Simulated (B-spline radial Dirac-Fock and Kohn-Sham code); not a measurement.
Compton profile of Pa²⁴⁺

System: protactinium as Pa²⁴⁺, [Kr] 4d10 4f14 5s2 5p5.

These are calculated numbers from a radial atomic solver; the model is the impulse approximation on relativistic Hartree-Fock (Dirac-Fock) wave functions, averaged over the configuration. pz is in atomic units of momentum; subshell profiles are per electron, for a selection of subshells; open shells are spread over both j values by their weights.

| pz | J total | J 2p3/2 | J 3p1/2 | J 4p1/2 | J 5p3/2 |
| --- | --- | --- | --- | --- | --- |
| 0 | 3.893 | 0.0154 | 0.0345 | 0.0733 | 0.152 |
| 0.3 | 3.881 | 0.0154 | 0.0345 | 0.0733 | 0.152 |
| 0.4 | 3.871 | 0.0154 | 0.0345 | 0.0733 | 0.152 |
| 0.5 | 3.859 | 0.0154 | 0.0345 | 0.0733 | 0.152 |
| 0.6 | 3.844 | 0.0154 | 0.0345 | 0.0733 | 0.152 |
| 0.8 | 3.805 | 0.0154 | 0.0345 | 0.0733 | 0.150 |
| 1 | 3.755 | 0.0154 | 0.0345 | 0.0732 | 0.148 |
| 1.2 | 3.694 | 0.0154 | 0.0345 | 0.0731 | 0.145 |
| 1.4 | 3.623 | 0.0154 | 0.0345 | 0.0730 | 0.140 |
| 1.6 | 3.543 | 0.0154 | 0.0345 | 0.0727 | 0.133 |
| 1.8 | 3.456 | 0.0154 | 0.0345 | 0.0723 | 0.125 |
| 2 | 3.363 | 0.0154 | 0.0345 | 0.0718 | 0.115 |
| 2.5 | 3.124 | 0.0154 | 0.0344 | 0.0700 | 0.0872 |
| 3 | 2.898 | 0.0154 | 0.0343 | 0.0671 | 0.0594 |
| 4 | 2.540 | 0.0154 | 0.0340 | 0.0580 | 0.0239 |
| 5 | 2.270 | 0.0154 | 0.0333 | 0.0459 | 0.0154 |
| 7 | 1.727 | 0.0153 | 0.0308 | 0.0222 | 0.0126 |
| 10 | 1.048 | 0.0150 | 0.0241 | 0.00651 | 0.00282 |
| 15 | 0.5271 | 0.0139 | 0.0113 | 0.00490 | 0.00151 |
| 20 | 0.2999 | 0.0120 | 0.00397 | 0.00245 | 0.000608 |
| 30 | 0.1201 | 0.00744 | 0.00127 | 0.000342 | 0.000110 |
| 40 | 0.05792 | 0.00390 | 0.00117 | 0.000291 | 9.53e-05 |
| 60 | 0.01909 | 0.000932 | 0.000491 | 0.000136 | 2.80e-05 |
| 100 | 0.004482 | 7.13e-05 | 6.41e-05 | 1.78e-05 | 1.97e-06 |

J(0) = 3.893. The 5p3/2 subshell gives the largest part, 13 %.

Mean momentum ⟨p⟩ by subshell (a.u.): 1s1/2 109, 2s1/2 38.8, 2p1/2 50.3, 2p3/2 40.8, 3s1/2 19.3, 3p1/2 22.9, 3p3/2 20.1, 3d3/2 24.1, 3d5/2 23.2, 4s1/2 10.3, 4p1/2 11.6, 4p3/2 10.5, 4d3/2 11.8, 4d5/2 11.4, 4f5/2 12.5, 4f7/2 12.3, 5s1/2 5.64, 5p1/2 6.15, 5p3/2 5.71.
